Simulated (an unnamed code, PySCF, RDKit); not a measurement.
Isomers of C3H4O. Isolated molecules, 0 K electronic values unless said otherwise. One relaxed conformer stands for each flexible species; it need not be the lowest. Strings in code marks are SMILES.

Quantity: electronic energy of isomers of C3H4O relative to `CC=C=O`, in kcal/mol. The restricted reference of `CC1=CO1` is unstable towards unrestricted orbitals. Force-field values (RDKit) are differences of steric energies, which aren't made for comparing isomers with other bonds.

Level 1: frozen-core CCSDT(Q)/6-31g // B3LYP-D3(BJ)/def2-TZVP (unnamed code)
Level 2: PBE/cc-pVTZ // B3LYP-D3(BJ)/def2-TZVP (unnamed code)
Level 3: SVWN5/6-31G* // B3LYP-D3(BJ)/def2-TZVP (PySCF)
Level 4: UFF, relaxed from the DFT geometry (RDKit)

```json
[
 {"species": "`CC1=CO1`", "level 2": "68.1", "level 3": "68.3", "level 4": "1.01"},
 {"species": "`C=C1CO1`", "level 2": "29.3", "level 3": "25.7", "level 4": "111.2"},
 {"species": "`C#CCO`", "level 2": "35.0", "level 3": "41.0", "level 4": "0.42"},
 {"species": "`CC#CO`", "level 2": "32.6", "level 3": "34.7", "level 4": "-1.03"},
 {"species": "`C#COC`", "level 2": "46.7", "level 3": "46.8", "level 4": "-0.36"}
]
```

Task: What does level 1 give for each?

Result: 
- `CC1=CO1`: 70.3
- `C=C1CO1`: 38.5
- `C#CCO`: 24.6
- `CC#CO`: 29.6
- `C#COC`: 41.5
